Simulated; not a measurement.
Input (RPA@PBE/def2-QZVPP):
A basis named .json is the Basis Set Exchange file of that set.

Input:
```yaml
crystal:
  periodic: [false, false, false]
  atoms:
    - {symbol: Si, position_ang: [-0.00185614, -0.01051912, 1.30157599]}
    - {symbol: Br, position_ang: [1.05563279, -1.54255219, -0.27129398]}
    - {symbol: Br, position_ang: [-1.05489034, 1.54675983, -0.24933642]}
basis:
  gaussian:
    orbitals: def2-QZVPP.json
hamiltonian:
  xc: pbe
total_charge: -1
magnetization: {spin_polarized: true, initial_magnetization: 1}
correlation: {method: rpa, electrons: outside_noble_gas}
```

End of the output:

```
integrals: 0.77 GiB planned
1608 factors; integrals over basis functions are off by at most 6.2e-4 eV
mean field: 1.31 GiB planned
mean field evaluation 1: about -147950.8372 eV, gradient 2.2e1 eV
mean field evaluation 2: about -147950.8320 eV, gradient 2.2e1 eV
mean field evaluation 4: about -147951.8716 eV, gradient 3.8e0 eV
mean field evaluation 8: about -147951.9523 eV, gradient 9.6e-2 eV
mean field evaluation 16: about -147951.9524 eV, gradient 2.0e-4 eV
mean field -147951.95236367 eV, -5437.1339639298 hartree, gradient 5.2e-6 eV, S^2 0.755956; 0 other end points of the search recorded, 0 dependent functions left out
33 core orbitals not correlated
reference -147864.77307746 eV, -5433.9301842538 hartree; 10, 9 occupied and 205, 206 virtual orbitals, 1608 factors
Total energy: -147886.77809180 eV, -5434.7388536150 hartree
```
